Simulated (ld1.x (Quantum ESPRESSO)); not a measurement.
## nickel: ultrasoft pseudisation with LDA (PZ), scalar-relativistic reference atom.

| Property | Result |
| --- | --- |
| Element | Ni |
| Generator | ld1.x (Quantum ESPRESSO) 7.5 |
| Type | ultrasoft |
| Functional | LDA (PZ) |
| Relativity | scalar-relativistic |
| Frozen core | [Ar] |
| Valence charge | 10 |
| Reference configuration | 3d8 4s1 4p1 |
| Partial waves | 4s (bound): rcut 2.00, rcutus 2.40 bohr; 4s channel at 0.4 Ry: rcut 2.00, rcutus 2.40 bohr; 4p (bound): rcut 1.80, rcutus 2.05 bohr; 4p channel at 4.35 Ry: rcut 1.80, rcutus 2.05 bohr; 3d (bound): rcut 1.40, rcutus 1.65 bohr; 3d channel at 3.35 Ry: rcut 1.40, rcutus 1.65 bohr |
| Local potential | all-electron potential smoothed inside 1.45 bohr (lloc = -1) |
| Core correction | a·sin(br)/r model core inside 1.65 bohr |
| Augmentation charge | PSQ, radius 1.40 bohr |

(1) Estimate the cutoffs (Ry, on a coarse ladder) from which the occupation-weighted sum of valence levels, in a spherical-Bessel basis at the reference potential, stays within 10 and 1 mRy of its value at 400 Ry.

(2) Does the potential have ghost states?

(3) Is the overlap operator S = 1 + Σ q|β⟩⟨β| positive definite (Bessel basis up to 400 Ry)?

(4) Which valence shell sets the plane-wave cutoff?

(5) Tests: 3d8 4s2 4p0; 3d8 4s1 4p0; 3d8 4s0 4p0; 3d7 4s2 4p1; 3d9 4s1 4p0; 3d8 4s1.5 4p0; 3d6 4s0 4p0. Which has the largest error in its energy relative to the reference configuration, and how large is it?

## Answers

(1) 40 Ry and 70 Ry.

(2) No extra level below or beside the all-electron valence levels (s, p, d, f tested).

(3) Yes: its lowest eigenvalue is 0.29 (s channel).

(4) 3d: its level needs 40 Ry to come within 1 mRy, against 8 Ry for 4p.

(5) 3d6 4s0 4p0, with -972 meV (all-electron minus pseudo) on +118.25 eV.

Time and hardware: the calculation behind this took 2.4 s of wall time on one thread (processor not recorded).
